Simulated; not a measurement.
A structure relaxed at r2SCAN-D4/def2-SVP, charge 0, singlet:

```xyz
41

Ti   -0.437    0.480    0.385
C     0.222   -2.850   -0.374
C     0.648   -1.430   -0.561
C     0.307   -0.567   -1.647
C    -0.522   -0.946   -2.832
C     1.030    0.662   -1.479
C     0.985    1.854   -2.380
C     1.825    0.550   -0.302
C     2.826    1.555    0.171
C     1.575   -0.740    0.276
C     2.231   -1.330    1.486
H     1.022   -3.540   -0.696
H    -0.672   -3.090   -0.967
H     0.002   -3.066    0.684
H    -0.961   -0.067   -3.324
H    -1.352   -1.611   -2.554
H     0.103   -1.472   -3.576
H     1.004    2.790   -1.800
H     1.851    1.868   -3.065
H     0.070    1.863   -2.989
H     2.507    2.581   -0.059
H     3.802    1.381   -0.318
H     2.995    1.495    1.256
H     2.732   -0.565    2.098
H     3.000   -2.065    1.189
H     1.501   -1.854    2.123
S    -1.535   -0.836    1.997
C    -2.800   -1.856    1.166
H    -3.430   -2.313    1.943
H    -2.336   -2.657    0.574
H    -3.417   -1.235    0.499
S    -2.225    0.913   -0.997
C    -3.426    1.702    0.134
H    -3.514    1.127    1.068
H    -4.398    1.743   -0.379
H    -3.090    2.720    0.382
S    -0.231    2.613    1.231
C     0.420    1.707    2.676
H    -0.288    1.754    3.516
H     1.400    2.107    2.974
H     0.579    0.622    2.470
```

Problem. Give its formula.

Solution. C13H24S3Ti.

Problem. Summarise the bond lengths by kind (pairs closer than 1.2 times the sum of covalent radii, bridged metal pairs left out).

Solution. 10 × C–C 1.42 to 1.50 Å; 6 × C–Ti 2.36 to 2.74 Å; 3 × S–Ti 2.30 to 2.35 Å; 3 × C–S 1.83 Å; 24 × C–H 1.10 to 1.12 Å. The metal has 9 neighbours: C 2.39 Å, C 2.40 Å, C 2.38 Å, C 2.37 Å, C 2.36 Å, S 2.35 Å, S 2.30 Å, S 2.30 Å, C 2.74 Å.

The r2SCAN-D4/def2-SVP relaxation behind this (41 atoms in its input) took 2.4 min (wall time) on one NVIDIA H100 GPU, with 2 threads of AMD EPYC 7R13. Launch command: `dft run in.yaml --threads 2 --pin off --events-out ev --progress --plain --max-ram 32768MiB --backend cuda --devices 0, --max-vram 18GiB`. The host and GPU were shared, so the time is rough. The program was a development build.
